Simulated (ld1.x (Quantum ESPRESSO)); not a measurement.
Logarithmic derivatives: Nd, ultrasoft

* Element: Nd
* Generator: ld1.x (Quantum ESPRESSO) 7.5
* Type: ultrasoft
* Functional: PBE
* Relativity: scalar-relativistic
* Frozen core: [Kr] 4d10
* Valence charge: 14
* Reference configuration: 4f4 5s2 5p6 5d0 6s2 6p0
* Partial waves: 5s (bound): rcut 2.40, rcutus 2.70 bohr; 6s (bound): rcut 2.40, rcutus 2.70 bohr; 5p (bound): rcut 3.05, rcutus 3.25 bohr; 6p (bound, empty): rcut 3.05, rcutus 3.25 bohr; 5d (bound, empty): rcut 2.25, rcutus 2.95 bohr; 5d channel at 2.7 Ry: rcut 2.25, rcutus 2.95 bohr; 4f (bound): rcut 1.20, rcutus 1.40 bohr; 4f channel at 1.45 Ry: rcut 1.20, rcutus 1.40 bohr
* Local potential: all-electron potential smoothed inside 2.25 bohr (lloc = -2)
* Core correction: none
* Augmentation charge: PSQ, radius 0.95 bohr

The phase is arctan(r·u′/u) with u = r·R(r), unwrapped; energies in Ry, scanned from -5 to 5 Ry. A pole is an energy at which the radial function vanishes at the test radius. The pseudo phase is shifted by a multiple of π to meet the all-electron one at the reference energy, and phase errors are pseudo minus all-electron; the curves can meet again beyond the range given. Levels narrower than the energy grid can be missing from the lists of poles.

```csv
channel,radius (bohr),reference energy (Ry),"poles, all-electron","poles, pseudo",unbroken range about the reference energy with phases within 0.05 rad,phase error 1 Ry above the reference energy (rad)
s,3.53,-0.26,"-2.96, 1.34","-2.96, 1.21, 3.89",below 1.6,-0.012
p,3.53,-0.09,"-1.56, 2.27","-1.55, 0.96",-0.1 to 0.0,-0.427
d,3.53,-0.14,"0.31, 3.99","0.31, 3.61",below 1.5,-0.009
f,3.53,-0.13,"-0.10, 2.42","-0.10, 2.42",below 4.0,+0.000
```

The ghost test of this file was not conclusive. Its overlap operator is not positive definite in a basis up to 400 Ry (lowest eigenvalue p -22.76), so the file is unfit for use: the generalised eigenproblem breaks down once the basis is large enough, and its test numbers describe a broken file.

Phases in the f channel:

| E (Ry) | all-electron | pseudo |
| --- | --- | --- |
| -5.00 | 1.450 | 1.450 |
| -4.48 | 1.443 | 1.443 |
| -3.96 | 1.436 | 1.436 |
| -3.44 | 1.427 | 1.427 |
| -2.92 | 1.417 | 1.417 |
| -2.40 | 1.403 | 1.403 |
| -1.88 | 1.386 | 1.386 |
| -1.36 | 1.361 | 1.361 |
| -0.84 | 1.322 | 1.322 |
| -0.32 | 1.218 | 1.218 |
| 0.20 | -1.917 | -1.917 |
| 0.72 | -2.257 | -2.257 |
| 1.24 | -3.802 | -3.801 |
| 1.76 | -4.508 | -4.508 |
| 2.28 | -4.682 | -4.682 |
| 2.80 | -4.783 | -4.782 |
| 3.32 | -4.897 | -4.894 |
| 3.84 | -5.195 | -5.173 |
| 4.36 | -7.014 | -6.908 |
| 4.88 | -7.620 | -7.599 |

The calculation behind this took 2.7 s (wall time) on one thread (processor not recorded).
